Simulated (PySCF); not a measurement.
Ga(Cl)(OH)2(SH2) (ClGaH4O2S), SMILES S.[Ga]([Cl])([OH])[OH] (of its parts, which are bonded in the computed structure), neutral, multiplicity 1. Atoms are numbered in the order given.

```xyz
9

Ga     0.3890    -0.2308     0.0000
Cl    -1.0133    -1.8950     0.0000
O      1.2164     0.2126     1.5352
H      1.0785    -0.4337     2.2392
O      1.2164     0.2126    -1.5352
H      1.0785    -0.4337    -2.2392
S     -1.0066     2.0006     0.0000
H     -0.1738     2.4133    -0.9860
H     -0.1738     2.4133     0.9860
```
Charge 0, spin multiplicity 1.

Coordinates come from a B3LYP-D3(BJ)/def2-SVP optimisation. The structure was generated by enumeration; whether it is a known compound was not checked. The values are those of a single conformer.

Calculation: PySCF with B3LYP/def2-TZVP.

ESP charges are fitted to the potential on shells at 1.4 to 2.0 van der Waals radii. Atomic charges (e):

```tsv
atom	IAO	Löwdin	ESP fit	meta-Löwdin	Mulliken
Ga1	0.95	-0.45	0.78	0.87	0.65
Cl2	-0.36	0.12	-0.34	-0.34	-0.32
O3	-0.79	-0.23	-0.69	-0.74	-0.58
H4	0.36	0.17	0.36	0.34	0.31
O5	-0.79	-0.23	-0.69	-0.74	-0.58
H6	0.36	0.17	0.36	0.34	0.31
S7	-0.01	0.29	-0.18	-0.01	-0.21
H8	0.14	0.08	0.20	0.14	0.20
H9	0.14	0.08	0.20	0.14	0.20
```
